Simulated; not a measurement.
`CC(Cl)CCl` + `S[CH2][ZnH]` → `CS[CH2][ZnH]` + `ClCCCl`  (substitution at a C–C bond)

Calculated with an electronic-structure code (gas phase, PBE0-D4/def2-TZVP geometries, no zero-point term in ΔE). CBS: MP2 limit from def2 TZ/QZ plus the TZ coupled-cluster correction, frozen cores. This one scheme is used for every species. DFT in def2-TZVPP. Scalar relativity is left out up to krypton. Each species was taken in one conformer, which may not be the lowest.

```
             level  ΔE (kJ/mol)  difference from CCSD(T)/CBS
         r2SCAN-D4         13.8                         -2.6
           ωB97X-V         15.4                         -1.0
           ωB97M-V         16.2                         -0.2
            B2PLYP         13.7                         -2.7
               PBE         10.4                         -6.0
              PBE0         12.4                         -4.0
   CCSD/def2-TZVPP         18.5                          2.1
CCSD(T)/def2-TZVPP         18.4                          2.0
    MP2/def2-QZVPP         16.7                          0.3
    CCSD/CBS(def2)         16.5                          0.1
       CCSD(T)/CBS         16.4                            0
```

Largest T1 diagnostic among the species: 0.014.

In def2-TZVPP, CCSD(T) changes the Hartree–Fock value by +4.3 kJ/mol (the triples alone add −0.1 kJ/mol) and MP2 by +3.8 kJ/mol.

Wall times of runs on species here (7 to 11 atoms): PBE0-D4/def2-TZVPP single point (4 runs), 2.5 to 4.1 s each; PBE0-D4/def2-TZVP vibrational analysis (3 runs), 92 s to 2 min each. They ran on 2 to 4 threads of various AMD EPYC, Arm Neoverse and Intel Xeon processors (where recorded). Some hosts were shared with other jobs. The program was a development build.
